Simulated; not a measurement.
Problem. Coherent X-ray form factor from a spherical all-electron density. Method: Dirac Kohn-Sham, BLYP, spin-unpolarised, spherical densities, point nucleus; computed with a radial shooting solver on a logarithmic mesh with Libxc functionals.

| sin(theta)/lambda (1/angstrom) | f0 (electrons) |
|---|---|
| 0.05 | 88.946 |
| 0.1 | 86.056 |
| 0.15 | 81.984 |
| 0.2 | 77.428 |
| 0.25 | 72.900 |
| 0.3 | 68.676 |
| 0.4 | 61.390 |
| 0.5 | 55.378 |
| 0.6 | 50.235 |
| 0.8 | 41.850 |
| 1 | 35.455 |
| 1.25 | 29.273 |
| 1.5 | 24.367 |
| 2 | 17.733 |

The species is in the configuration that NIST lists as its ground one. Which atom or ion scatters so?

Solution. The uranium ion U2+, [Rn] 5f4. Extrapolating in s^2 from the first two rows gives f0(0) = 89.9, near the electron count 90; among species with that count, the fall with angle is slower the higher Z, and the table is that of Z = 92; from so few rows the species is fixed only to a neighbour or two.

Cost: the calculation behind this took 0.25 s (wall time) on one thread (processor not recorded).
